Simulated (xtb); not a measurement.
The xtb input:
```
$ xtb mol.xyz --gfn 2 --hess --json

# file mol.xyz
15

O      1.59952733     0.87545052    -0.67687010
S      0.60214094     0.39875339     0.24138734
O      0.78650253     0.70464053     1.63338603
C     -1.06639478     0.92788654    -0.29957718
C     -1.60702172    -0.31440064    -0.97277248
C     -1.15076282    -1.51187602    -0.13277313
C      0.35103521    -1.40161625     0.01280255
H     -1.61765612     1.19700565     0.59605374
H     -0.96068093     1.78115244    -0.95933744
H     -2.69436558    -0.28881279    -1.05393113
H     -1.18825946    -0.39722459    -1.97751409
H     -1.44273338    -2.45088175    -0.60455652
H     -1.61813355    -1.46124186     0.85248222
H      0.75341325    -1.91841049     0.87624760
H      0.88478642    -1.68233103    -0.88984786
```

Q: What is the computed harmonic frequencies (imaginary ones negative) (GFN2-xTB (xtb))?

A: 59, 219, 296, 315, 361, 394, 491, 507, 646, 716, 793, 847, 904, 933, 941, 1010, 1032, 1083, 1114, 1129, 1169, 1183, 1226, 1230, 1258, 1313, 1328, 1426, 1431, 1473, 1481, 2981, 2990, 2996, 3000, 3036, 3039, 3058, 3060 cm⁻¹

Q: Give the zero-point energy at the level GFN2-xTB.

A: 75.0 kcal/mol

Q: Give the HOMO-LUMO gap at the level GFN2-xTB.

A: 7.39 eV
